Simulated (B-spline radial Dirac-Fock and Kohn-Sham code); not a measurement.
**Binding energies of Lr in different valence configurations**

Model: Dirac-Fock (average of configuration) total-energy differences with a finite nucleus, the Breit interaction including its frequency dependence, and self-energy and vacuum-polarisation corrections. Program: a radial B-spline solver. Correlation energy is missing from these numbers.

Reference: the tabulated ground configuration [Rn] 5f14 7s2 7p1, with 1s 152964.5 eV, 3s 7942.1 eV, 3d3/2 5185.8 eV, 3d5/2 4886.9 eV, 5p3/2 320.4 eV, 6p3/2 32.97 eV, Kα1 130599.2 eV, Kβ1 147086.7 eV, Lα1 17478.4 eV, Lβ2 21240.7 eV.

Shifts from the reference in eV.

| configuration | average energy | 1s | 3s | 3d3/2 | 3d5/2 | 5p3/2 | 6p3/2 | Kα1 | Kβ1 | Lα1 | Lβ2 |
| --- | --- | --- | --- | --- | --- | --- | --- | --- | --- | --- | --- |
| [Rn] 5f13 7s2 7p2 | +13.58 | +10.07 | +11.06 | +10.98 | +11.01 | +10.32 | +6.05 | -0.56 | -0.99 | -0.39 | -0.31 |
| [Rn] 5f14 6d1 7s2 | +0.13 | -3.11 | -3.17 | -3.17 | -3.17 | -3.19 | -2.73 | +0.09 | +0.06 | -0.03 | -0.04 |
| [Rn] 5f14 6d2 7p1 | +6.85 | -2.48 | -2.66 | -2.63 | -2.62 | -2.68 | -2.03 | +0.19 | +0.14 | -0.05 | -0.08 |
| [Rn] 5f14 7s1 7p2 | +3.98 | +1.75 | +1.73 | +1.75 | +1.75 | +1.75 | +1.60 | -0.01 | -0.01 | 0.00 | 0.00 |
| [Rn] 5f13 6d1 7s2 7p1 | +11.27 | +6.67 | +7.58 | +7.51 | +7.54 | +6.84 | +3.22 | -0.45 | -0.91 | -0.42 | -0.38 |
| [Rn] 5f12 6d2 7s2 7p1 | +26.97 | +13.42 | +15.33 | +15.18 | +15.24 | +13.67 | +6.29 | -0.93 | -1.90 | -0.89 | -0.76 |
| [Rn] 5f14 6d1 7s1 7p1 | +3.09 | -1.40 | -1.48 | -1.46 | -1.46 | -1.48 | -1.12 | +0.08 | +0.06 | -0.03 | -0.05 |

Values without a named source are computed, but for edge energies of neutral atoms, which are taken from tables.
